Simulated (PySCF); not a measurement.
# Telling isomers of C6H8O apart by NMR

Theory: GFN2-xTB structure, J couplings at B3LYP/pcJ-1 (spin–dipole term left out of most H,H and C,H couplings), σ from GIAO-PBE0/pcSseg-1, in PySCF (single conformer, equivalent nuclei averaged, in vacuum, no relativistic terms).

Referencing at the same level of theory: 1H (σ = 31.72 ppm) and 13C (σ = 186.93 ppm) vs TMS. Multiplet labels drop J under 1 Hz and among equivalent protons, and merge close values. Unscaled 3J(H,H) run several per cent high. Where no couplings were computed, multiplicities follow the n + 1 count of equivalent neighbours, and m marks all less simple cases (inequivalent or close neighbours, rings, F or P nearby). Shifts are as computed. Against solution values, carbons near 30 ppm lie about +3 ppm off and those near 130 ppm about +5 ppm. Of 1211 compounds with measured shifts, 218 miss one by over three times the rms of a fit or turn the order of signals round; such compounds aren't used in these exercises.

(1) Tabulate the signals of `C=C1C=C1OCC`, `CC=C=CC(C)=O`, `C#CC(=C)OCC` and their relative energies.

(2) What is the quickest way to tell C=C1C=C1OCC from CC=C=CC(C)=O?

(3) What is the quickest way to tell C=C1C=C1OCC from C#CC(=C)OCC?

(4) What is the quickest way to tell CC=C=CC(C)=O from C#CC(=C)OCC?

## Answers

(1) 
```tsv
SMILES	carbon types	δC	δH	E rel. (kcal/mol)
C=C1C=C1OCC	2×C 1×CH 2×CH2 1×CH3	158.9, 126.5, 97.0, 73.5, 58.3, 17.5	5.80 (s, 1H), 4.52 (q, 2H), 3.71 (m, 1H), 3.55 (m, 1H), 1.45 (t, 3H)	44.9
CC=C=CC(C)=O	2×C 2×CH 2×CH3	226.8, 200.9, 100.8, 95.9, 29.7, 17.3	5.78 (m, 1H), 5.73 (m, 1H), 2.27 (s, 3H), 1.95 (m, 3H)	0.0
C#CC(=C)OCC	2×C 1×CH 2×CH2 1×CH3	152.4, 98.1, 85.0, 83.3, 65.4, 17.2	4.89 (d, 1H), 4.42 (d, 1H), 3.68 (q, 2H), 2.38 (s, 1H), 1.43 (t, 3H)	31.6
```

Energies are electronic energies at PBE0/pcSseg-1 on these geometries, without zero-point or thermal terms, each for the one conformer computed, which needn't be the lowest.

(2) Both give the same number of carbon signals, but DEPT or the intensities differ. The first has a fully substituted alkene carbon (C) at 126.5 ppm, the second a central carbon of an allene (C) at 226.8 ppm. Their most deshielded carbons lie at 158.9 and 226.8 ppm.

(3) Both give the same number of carbon signals, with the same numbers of each carbon type, so the positions decide. The first has a fully substituted alkene carbon (C) at 126.5 ppm, the second an alkyne carbon (C) at 85.0 ppm. Their most deshielded carbons lie at 158.9 and 152.4 ppm. In the proton spectra the most deshielded non-exchanging signals are 5.80 (s, 1H) and 4.89 (d, J = 4.0 Hz, 1H).

(4) Both give the same number of carbon signals, but DEPT or the intensities differ. The first has a central carbon of an allene (C) at 226.8 ppm, the second a β carbon of an enol-ether or enamine type C=C (CH2) at 98.1 ppm. Their most deshielded carbons lie at 226.8 and 152.4 ppm. In the proton spectra the most deshielded non-exchanging signals are 5.78 (m, 1H) and 4.89 (d, J = 4.0 Hz, 1H).

Wall times with 15 atoms in the input: PBE0/pcSseg-1 NMR shielding (3 runs), 17 to 21 s each; B3LYP/pcJ-1 indirect spin-spin coupling (2 runs), 39 to 49 s each. They ran on one thread of Arm Neoverse V2 (where recorded). Each time covers all that its run computed. Some hosts were shared with other jobs, which can slow a run.
